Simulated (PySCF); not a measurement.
**Molecular orbitals of AsAt**

PBE at R = 2.611 Å; As cc-pVDZ-PP with ECP10, At cc-pVDZ-PP with ECP60; scalar-relativistic core potentials (PySCF 2.14). State: ³Σ⁻ (triplet), unpaired electrons π ↑↑. Only the outer orbitals are listed, counted within each symmetry, core potentials removing the inner ones.

| spin | orbital | occ. | ε (eV) | on As (%) | main shells (%) |
| --- | --- | --- | --- | --- | --- |
| α | 7σ | 1 | -19.53 | 8 | 92 At s |
| α | 8σ | 1 | -15.05 | 88 | 88 As s |
| α | 9σ | 1 | -8.14 | 44 | 55 At p, 39 As p |
| α | 5π | 1 | -7.09 | 32 | 68 At p, 31 As p |
| α | 5π | 1 | -7.09 | 32 | 68 At p, 31 As p |
| α | 6π | 1 | -5.22 | 68 | 68 As p, 32 At p |
| α | 6π | 1 | -5.22 | 68 | 68 As p, 32 At p |
| α | 10σ | 0 | -2.80 | 59 | 58 As p, 39 At p |
| α | 11σ | 0 | 5.94 | 55 | 25 At d, 22 As p, 19 At s |
| α | 12σ | 0 | 6.74 | 48 | 31 At s, 27 As s, 16 At p |
| β | 7σ | 1 | -19.38 | 6 | 94 At s |
| β | 8σ | 1 | -13.81 | 87 | 87 As s |
| β | 9σ | 1 | -7.77 | 41 | 58 At p, 33 As p |
| β | 5π | 1 | -6.66 | 11 | 88 At p, 11 As p |
| β | 5π | 1 | -6.66 | 11 | 88 At p, 11 As p |
| β | 6π | 0 | -3.74 | 88 | 88 As p, 11 At p |
| β | 6π | 0 | -3.74 | 88 | 88 As p, 11 At p |
| β | 10σ | 0 | -2.30 | 64 | 63 As p, 33 At p |

**Question.** Which are the highest filled and the lowest empty level, where do they sit, and how wide is the gap?

**Answer.** Highest filled α 6π at -5.22 eV (in %: 68 As p, 32 At p); lowest empty β 6π at -3.74 eV (in %: 88 As p, 11 At p); the gap at PBE is 1.48 eV. Both belong to one degenerate shell, split only by its one-sided filling, so this is no excitation gap.

- bond order (Mayer): 1.35
- ⟨S²⟩: 2.004
- charge on As (Mulliken, basis-dependent): 0.03
- charge on As (Löwdin, basis-dependent): -0.03
- dipole moment (positive dipole means As(−)At(+)): -0.12 D
- polarisability along the bond: 94.9 bohr³
- polarisability across the bond: 31.7 bohr³

Spin–orbit coupling is left out, which matters for elements this heavy, above all for dissociation energies. The state was picked by a PBE0 search and need not be the measured ground state.
